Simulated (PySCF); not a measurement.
Bonds: Zn1-Br2, Zn1-Br3, Zn1-S4, Zn1-S13, S4-C5, S4-C6, S13-C14, S13-C15. C5 carries H7, H8, H9; C6 carries H10, H11, H12; C14 carries H16, H17, H18; C15 carries H19, H20, H21.

Geometry: PBE0-D3(BJ)/def2-SVP; GIAO shifts from PySCF 2.14, gas phase, non-relativistic, averaged over equivalent atoms.

At PBE0/pcSseg-1 (pcSseg-2 on Zn) (331 basis functions):
```
                                       atoms  δ (ppm)
                                     Br2/Br3   -375.7
                                      S4/S13   -110.7
                               C5/C6/C14/C15     22.2
H7/H8/H9/H10/H11/H12/H16/H17/H18/H19/H20/H21     2.35
```

References, each an isolated molecule treated in the same way: HBr for $^{79}$Br (σref 2584.45); CS2 for $^{33}$S (σref 495.66); $^{13}$C (σref 184.41) and $^{1}$H (σref 31.27) vs TMS.

Predict the values at PBE/pcSseg-1 (pcSseg-2 on Zn) on the same geometry.

Answers


```json
{"atoms": "Br2/Br3", "δ at PBE/pcSseg-1 (pcSseg-2 on Zn)": "-332.2", "change": "+43.5"}
{"atoms": "S4/S13", "δ at PBE/pcSseg-1 (pcSseg-2 on Zn)": "-79.7", "change": "+31.0"}
{"atoms": "C5/C6/C14/C15", "δ at PBE/pcSseg-1 (pcSseg-2 on Zn)": "23.6", "change": "+1.4"}
{"atoms": "H7/H8/H9/H10/H11/H12/H16/H17/H18/H19/H20/H21", "δ at PBE/pcSseg-1 (pcSseg-2 on Zn)": "2.35", "change": "+0.00"}
```

References, each an isolated molecule treated in the same way: $^{79}$Br (2551.78 ppm) against HBr; $^{33}$S (490.84 ppm) vs CS2; TMS for $^{13}$C (180.03 ppm) and $^{1}$H (31.20 ppm).

The largest change is at Br2/Br3 (bromine bonded to Zn). Cost: 331 basis functions.

Relativistic effects, spin–orbit coupling among them, are left out; they matter for Br and for the light atoms bonded to it. The averaged H atoms aren't alike in the static structure (σ from 28 to 30 ppm); the average presumes fast exchange among these sites.

Wall-clock times with 21 atoms in the input: PBE/pcSseg-1 Zn:pcSseg-2 NMR shielding, 81 s; PBE0/pcSseg-1 Zn:pcSseg-2 NMR shielding, 96 s. They ran on 2 threads of Intel Xeon Platinum 8488C. The times give a sense of scale, and aren't a controlled comparison. The hosts were shared, so the times are rough.
